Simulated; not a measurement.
Results of a calculation; reference values are marked as such.
Ti I, configuration [Ar] 3d2 4s2. Code: a radial shooting solver on a logarithmic mesh with Libxc functionals. Model: scalar-relativistic Kohn-Sham, PBEsol, spin-polarised, spherical densities, point nucleus; open shells are filled with parallel spins first.

Unscreened Slater integrals over Kohn-Sham orbitals (cm^-1). They are taken over the spin-up orbitals.

| integral | value |
|---|---|
| F0(4s,4s) | 57635 |
| F0(4s,3d) | 71415 |
| G2(4s,3d) | 12155 |
| F0(4s,3p) | 74580 |
| G1(4s,3p) | 4403.2 |
| F0(4s,3s) | 75014 |
| G0(4s,3s) | 3048.8 |
| F0(3d,3d) | 130860 |
| F2(3d,3d) | 58252 |
| F4(3d,3d) | 35829 |
| F0(3d,3p) | 152050 |
| F2(3d,3p) | 69340 |
| G1(3d,3p) | 86185 |
| G3(3d,3p) | 51416 |
| F0(3d,3s) | 156420 |
| G2(3d,3s) | 64331 |
| F0(3p,3p) | 182620 |
| F2(3p,3p) | 91406 |
| F0(3p,3s) | 189040 |
| G1(3p,3s) | 125390 |
| F0(3s,3s) | 196180 |

Derived for the open shells (J is the average intra-shell exchange parameter used in DFT+U). 3d: Racah B = F2/49 - 5 F4/441 = 782.6 cm^-1, C = 35 F4/441 = 2844 cm^-1, C/B = 3.63, F4/F2 = 0.615, J = (F2 + F4)/14 = 6720 cm^-1.

Timing: the run behind this needed 0.2 s on one thread (processor not recorded).
